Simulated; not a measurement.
Input:
A basis named .json is the Basis Set Exchange file of that set.

Input:
```yaml
crystal:
  periodic: [false, false, false]
  atoms:
    - {symbol: Y, position_ang: [0.93360853, -0.44358816, 0.26407838]}
    - {symbol: O, position_ang: [1.56279703, -0.00288107, -1.54844025]}
    - {symbol: Br, position_ang: [-1.39751739, 0.49494247, 0.05967043]}
basis:
  gaussian:
    orbitals: def2-TZVPPD.json
total_charge: 1
magnetization: {spin_polarized: true, initial_magnetization: 1}
correlation: {method: ccsd_t, electrons: outside_noble_gas}
```

Problem. What final total energy does it print?

Solution. -2685.48137 Eh (CCSD(T)/def2-TZVPPD). The basis has 153 functions.

The spin state was set by rule; other spins were not relaxed.
